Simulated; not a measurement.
All-electron atom: Am LXXXIV in [Ne] 3s2. Calculated with a radial shooting solver on a logarithmic mesh with Libxc functionals: non-relativistic Kohn-Sham, LB94 model potential, spin-polarised, spherical densities, point nucleus; relativity is left out, which matters for an element this heavy.

Unscreened Slater integrals over Kohn-Sham orbitals (hartree). They are taken over the spin-up orbitals. Empty in this configuration: 3p.

integral     value
F0(3s,3s)   5.9094
F0(3s,2p)   7.7297
G1(3s,2p)  0.82680
F0(3s,2s)   7.5127
G0(3s,2s)  0.65328
F0(3s,1s)   8.8381
G0(3s,1s)  0.48411
F0(3s,3p)   6.0907
G1(3s,3p)   3.8161
F0(2p,2p)   16.463
F2(2p,2p)   7.9229
F0(2p,2s)   14.788
G1(2p,2s)   8.1571
F0(2p,1s)   22.137
G1(2p,1s)   4.4288
F0(2p,3p)   8.2962
F2(2p,3p)   2.2273
G0(2p,3p)  0.86518
G2(2p,3p)  0.97574
F0(2s,2s)   13.765
F0(2s,1s)   19.228
G0(2s,1s)   1.9417
F0(2s,3p)   7.9759
G1(2s,3p)  0.71863
F0(1s,1s)   59.017
F0(1s,3p)   9.5945
G1(1s,3p)   1.1186
F0(3p,3p)   6.3199
F2(3p,3p)   3.1703

The run behind this took 0.09 s of wall time on one thread (processor not recorded).
